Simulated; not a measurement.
Fm V, 96 electrons, occupied as [Hg] 5f10 6p5 6f1 (not the ground configuration). Method: scalar-relativistic Kohn-Sham, PBEsol, spin-polarised, spherical densities, finite nucleus; open shells are filled with parallel spins first (spin-orbit coupling, left out, can overturn this in heavy ions); Fermi nuclear charge, rms radius 5.89 fm (estimated from 0.836 A^(1/3) + 0.57 fm); computed with a radial shooting solver on a logarithmic mesh with Libxc functionals.

Local quantities along the radius. ELF = 1/(1 + alpha^2) is the electron localisation function; alpha = (tau - tau_W)/tau_unif compares the Pauli kinetic energy density with that of the uniform gas (summed over spins); r v_xc is r times the local exchange-correlation potential of spin up (hartree bohr). tau is taken from the large components.

r (bohr)	ELF	alpha	r v_xc
0.0008085	1.000	0.01757	-0.1489
0.001113	1.000	0.02108	-0.1759
0.001521	0.999	0.02630	-0.2096
0.002095	0.999	0.03495	-0.2520
0.002885	0.998	0.05010	-0.3014
0.003973	0.994	0.07924	-0.3554
0.005471	0.980	0.1417	-0.4094
0.007534	0.922	0.2907	-0.4565
0.01029	0.709	0.6400	-0.4896
0.01417	0.393	1.242	-0.5167
0.01952	0.370	1.305	-0.5836
0.02688	0.625	0.7752	-0.7247
0.03702	0.747	0.5819	-0.8505
0.05098	0.541	0.9217	-0.8924
0.07021	0.358	1.339	-0.9380
0.09591	0.635	0.7578	-1.149
0.1321	0.620	0.7837	-1.232
0.1819	0.322	1.450	-1.196
0.2505	0.667	0.7074	-1.464
0.345	0.586	0.8406	-1.433
0.4751	0.315	1.474	-1.265
0.649	0.638	0.7525	-1.457
0.8938	0.495	1.010	-1.416
1.231	0.479	1.043	-1.315
1.695	0.462	1.079	-1.107
2.334	0.073	3.574	-0.7309
3.215	0.019	7.175	-0.6152
4.392	0.019	7.142	-0.5900
6.048	0.003	17.10	-0.4002
8.328	0.000	113.9	-0.2313

On this mesh the ELF has minima near r = 0.017, 0.070, 0.18, 0.48, 1.0 bohr, which separate the shells, and maxima near 0.037 (0.75), 0.11 (0.70), 0.29 (0.71), 0.65 (0.64), 1.4 (0.51).

Cost: the calculation behind this took 0.36 s of wall time on one thread (processor not recorded).
